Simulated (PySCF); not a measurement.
Spinor energies of Md⁸²⁺ (mendelevium, charge +82)

Start: [Ar] 3d1; 3d3/2 filled at m_j = +3/2. Calculated with PySCF 2.14 in an even-tempered Gaussian basis (14 s from 35 bohr⁻², ratio 2.8; 13 p from 45 bohr⁻², ratio 2.8; 8 d from 45 bohr⁻², ratio 2.8; 3 f from 140 bohr⁻², ratio 3): generalised Hartree-Fock with the X2C-1e Hamiltonian and a Gaussian nucleus; one run each with spin-orbit coupling (SO) switched off, then screened by Boettger's factors.

| spinor shell | electrons | ε, spin-free (eV) | ε, screened SO (eV) | weight of nominal j (screened SO) | rms radius, screened SO (bohr) |
| --- | --- | --- | --- | --- | --- |
| 1s1/2 | 2 | -154065.6 | -153923.0 | 1.000 | 0.0131 |
| 2s1/2 | 2 | -35928.0 | -35882.2 | 1.000 | 0.0530 |
| 2p1/2 | 2 | -30301.7 | -34999.7 | 1.000 | 0.0439 |
| 2p3/2 | 4 | -30301.7 | -28758.3 | 1.000 | 0.0544 |
| 3s1/2 | 2 | -13978.8 | -13964.7 | 1.000 | 0.132 |
| 3p1/2 | 2 | -12365.7 | -13616.5 | 1.000 | 0.123 |
| 3d3/2 | 1 | -11372.8 | -11569.5 | 1.000 | 0.120 |

Question: Where does 3p3/2 lie, and what is the 3p spin-orbit splitting (screened SO)?

Answer: At -11938.4 eV, 1678.1 eV above 3p1/2.

```
   quantity     spin-free   screened SO
E (hartree)  -26975.67678  -27140.98888
        M_J           3/2           3/2
       ⟨J²⟩         4.017         3.750
       ⟨L²⟩         6.000         6.253
       ⟨S²⟩         0.750         1.003
```

Each row is a mean over spinors that exchange with the open shell spreads, by up to 40.507 eV (3p1/2).

Breit and QED terms are absent; they matter most for the inner s and p1/2 levels.

Densities and radii are taken from the X2C orbitals without a picture-change correction, which distorts them close to the nucleus.

Without spin-orbit coupling the j labels of p, d and f shells carry no meaning; the spin-free column gives the mean over the occupied spinors of each nl shell, and its ⟨J²⟩ belongs to a mixture of degenerate components.
